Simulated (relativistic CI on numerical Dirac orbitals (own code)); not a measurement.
## Energy levels of Lr L

Calculated at this level of theory: Dirac-Coulomb-Breit CI, separate exchange-only KLI orbitals for each configuration, model QED (radiative potential, 1s self-energy scaled to tabulated hydrogen-like ionisation energies), unscaled Slater integrals (own radial code, finite nucleus).

CI space (outside the closed core [Ar] 3d10 4p6): 4s2 4d10 4f8, 4s2 4d9 4f9, 4s2 4d8 4f10, 4s2 4d10 4f7 5s, 4s2 4d10 4f6 5s2, 4s 4d10 4f9, 4s2 4d10 4f7 6s, 4d10 4f10, 4s2 4d10 4f7 7s, 4s 4d10 4f7 5s2. Levels of other configurations are missing.

The lowest level is 4s2 4d10 4f8 5G_6, with 31 % of that term; Hund's rules for 4s2 4d10 4f8 give 7F with J = 6, of which the calculation keeps J, while another term leads.

```tsv
No.	Configuration	Term	J	E (eV)	%	Next component (%)	Lifetime (s)
1	4s2 4d10 4f8	5G	6	0.0000	31	25 3H	
2	4s2 4d10 4f8	3F	4	1.7469	26	21 5D	3.07e+04
3	4s2 4d10 4f8	3P	2	7.7498	25	19 3D	2.41e+01
4	4s2 4d10 4f8	3P	0	15.7269	44	28 5D	2.77e+00
5	4s2 4d10 4f8	7F	5	19.7425	37	29 5G	7.26e-06
6	4s2 4d10 4f8	7F	6	20.6930	34	20 3K	5.82e-06
7	4s2 4d10 4f8	7F	3	21.6659	26	24 5D	5.68e-06
8	4s2 4d10 4f8	5D	4	24.7376	28	24 3H	6.36e-06
9	4s2 4d10 4f8	5D	1	25.2302	38	27 7F	6.87e-06
10	4s2 4d10 4f8	3M	10	25.8784	40	30 5L	
11	4s2 4d10 4f8	3I	7	26.4112	28	23 3K	1.51e-05
12	4s2 4d10 4f8	3K	8	28.7061	35	19 5I	1.41e-02
13	4s2 4d10 4f8	3G	5	28.9577	22	16 3H	1.08e-05
14	4s2 4d10 4f8	3L	9	29.9100	30	24 5K	3.40e-03
15	4s2 4d10 4f8	3F	3	30.5828	20	19 3G	1.43e-05
16	4s2 4d10 4f8	3H	5	30.8216	25	23 3G	7.63e-06
17	4s2 4d10 4f8	3H	6	30.8326	31	20 3I	2.72e-04
18	4s2 4d10 4f8	3F	2	32.2948	39	24 5G	1.49e-05
19	4s2 4d10 4f8	3I	7	32.7058	31	21 3K	1.21e-04
20	4s2 4d10 4f8	3P	2	35.0346	24	21 5P	3.93e-05
21	4s2 4d10 4f8	3F	4	35.8333	22	17 5G	5.02e-05
22	4s2 4d10 4f8	5D	3	35.8756	28	18 3F	1.66e-05
23	4s2 4d10 4f8	3H	6	36.5874	24	22 5H	8.04e-05
24	4s2 4d10 4f8	3H	4	36.9021	32	22 1G	1.29e-04
25	4s2 4d10 4f8	3F	2	37.4610	27	13 3D	9.28e-06
26	4s2 4d10 4f8	3K	8	37.5018	35	19 3L	5.53e-04
27	4s2 4d10 4f8	3H	5	39.3495	24	19 3I	4.40e-05
28	4s2 4d10 4f8	3P	0	39.9786	46	32 5D	2.77e-05
29	4s2 4d10 4f8	3P	1	40.7803	29	28 3D	8.80e-06
30	4s2 4d10 4f8	3I	7	41.7352	33	20 5I	1.56e-04
31	4s2 4d10 4f8	7F	4	42.3336	44	16 5D	3.07e-06
32	4s2 4d10 4f8	3F	3	43.5628	35	19 1F	2.22e-05
33	4s2 4d10 4f8	7F	6	44.6272	20	18 3H	3.83e-06
34	4s2 4d10 4f8	7F	2	44.6566	40	30 3P	2.69e-06
35	4s2 4d10 4f8	1I	6	45.7126	20	19 3H	8.98e-06
36	4s2 4d10 4f8	3D	1	45.7698	63	13 5D	2.21e-05
37	4s2 4d10 4f8	7F	5	45.8673	36	22 3G	3.55e-06
38	4s2 4d10 4f8	7F	0	46.3147	42	28 1S	2.86e-06
39	4s2 4d10 4f8	3G	4	47.5682	29	23 3H	2.95e-05
40	4s2 4d10 4f8	5H	7	48.2566	42	31 5L	5.55e-06
41	4s2 4d10 4f8	5L	10	49.1298	42	28 3O	6.82e-06
42	4s2 4d10 4f8	5L	9	49.4663	53	25 3M	7.37e-06
43	4s2 4d10 4f8	3F	2	49.6695	34	24 3D	1.03e-04
44	4s2 4d10 4f8	3H	4	49.7446	21	20 3G	8.20e-06
45	4s2 4d10 4f8	5D	3	49.8385	18	14 7F	3.40e-06
46	4s2 4d10 4f8	5L	8	49.8645	43	25 3K	8.07e-06
47	4s2 4d10 4f8	3F	3	51.0155	30	26 3G	3.35e-05
48	4s2 4d10 4f8	3G	4	51.3372	18	17 5I	4.78e-06
49	4s2 4d10 4f8	5H	6	51.3716	39	17 5I	4.67e-06
50	4s2 4d10 4f8	3H	5	51.5963	20	16 1H	1.63e-05
51	4s2 4d10 4f8	3O	12	52.6221	65	35 1Q	1.51e+00
52	4s2 4d10 4f8	3H	5	52.6284	18	16 3I	4.16e-06
53	4s2 4d10 4f8	3N	11	52.7107	54	46 3O	2.78e-05
54	4s2 4d10 4f8	5I	8	53.4395	28	26 1L	5.90e-06
55	4s2 4d10 4f8	3F	4	53.6748	24	18 5G	4.82e-06
56	4s2 4d10 4f8	5K	9	53.6887	42	26 3N	5.70e-06
57	4s2 4d10 4f8	5G	6	54.1390	22	17 3K	5.01e-06
58	4s2 4d10 4f8	5H	3	54.2879	33	19 3F	5.28e-06
59	4s2 4d10 4f8	5I	7	54.4292	38	22 3K	7.09e-06
60	4s2 4d10 4f8	5G	2	54.5509	36	20 3P	4.16e-06
61	4s2 4d10 4f8	5D	1	55.4667	34	31 5P	4.59e-06
62	4s2 4d10 4f8	5I	5	55.6382	26	21 3G	4.64e-06
63	4s2 4d10 4f8	3M	10	55.8440	71	20 3N	3.71e-05
64	4s2 4d10 4f8	5G	4	56.5371	25	21 5H	3.53e-06
65	4s2 4d10 4f8	5P	3	56.8211	25	21 5G	5.80e-06
66	4s2 4d10 4f8	5F	1	56.8256	27	24 3P	3.79e-06
67	4s2 4d10 4f8	5H	7	57.2077	34	19 3I	6.97e-06
68	4s2 4d10 4f8	3K	8	57.5639	44	33 3L	1.75e-05
69	4s2 4d10 4f8	5F	2	57.7790	26	22 5D	4.50e-06
70	4s2 4d10 4f8	3I	6	57.9420	19	18 3H	7.83e-06
```

Energies count from the lowest computed level; lifetimes are radiative, by E1, M1, E2, M2, E3 decay to levels of this space only; some are left blank where a channel outside the calculation adds to the decay or the decay crosses a small, uncertain gap.

The mean weight of the leading LS term, summed over parents, in these 70 levels is 33 %, and that of the leading jj configuration (from the same eigenvectors) 87 %, so jj coupling describes them better and the LS labels are nominal.

At this charge energies of transitions that change n are usually good to better than 1 %, and those within a shell (Δn = 0) to a few per cent.

LS names give the leading component of a level, which can be under half, so a name can repeat, a term be missing and a line seem to break the LS rules.

Timing: the calculation behind this took 38 s of wall time on one thread (processor not recorded).
